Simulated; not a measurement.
Reactions of CdClHS, SMILES `[SH][Cd][Cl]`.

Computed with an electronic-structure code on PBE0-D4/def2-TZVP structures; ΔE is electronic, products minus reactants. CBS: MP2 limit from def2 TZ/QZ plus the TZ coupled-cluster correction, frozen cores. This one scheme is used for every species. Elements past krypton have def2 core potentials. For Cd outer-core shells are correlated without core-valence functions, which leaves a few kJ/mol of doubt a bond. Each species was taken in one conformer, which may not be the lowest.

(1) Order these by ΔE at CCSD(T)/CBS, lowest first. (Best estimate.)
A. `[SH][Cd][Cl]` + `CNC` → `C[N](C)[Cd][SH]` + HCl
B. `[SH][Cd][Cl]` + CH₃SH → `C[S][Cd][Cl]` + H₂S
C. `[SH][Cd][Cl]` + `O[SiH2]O[SiH2]S` → `[SH][Cd][SH]` + `O[SiH2]O[SiH2]Cl`
D. `[SH][Cd][Cl]` + `O[SiH3]` → `[SiH3][O][Cd][Cl]` + H₂S
E. `[SH][Cd][Cl]` + H₂S → `[SH][Cd][SH]` + HCl
F. `[SH][Cd][Cl]` + H–F → `[F][Cd][SH]` + HCl
G. `[SH][Cd][Cl]` + NH₃ → `[NH2][Cd][SH]` + HCl

Largest T1 diagnostic: 0.016, for `[F][Cd][SH]`.

Answers

(1) C (-10.5 kJ/mol), B (+11.4 kJ/mol), E (+29.5 kJ/mol), D (+68.3 kJ/mol), F (+87.0 kJ/mol), G (+133.5 kJ/mol), A (+145.0 kJ/mol).

Wall times of runs on species here: PBE0-D4/def2-TZVP vibrational analysis (15 runs), 1.2 s to 5.7 min each. They ran on 2 to 4 threads of various AMD EPYC, Arm Neoverse and Intel Xeon processors (where recorded). Some shared hosts; development build.
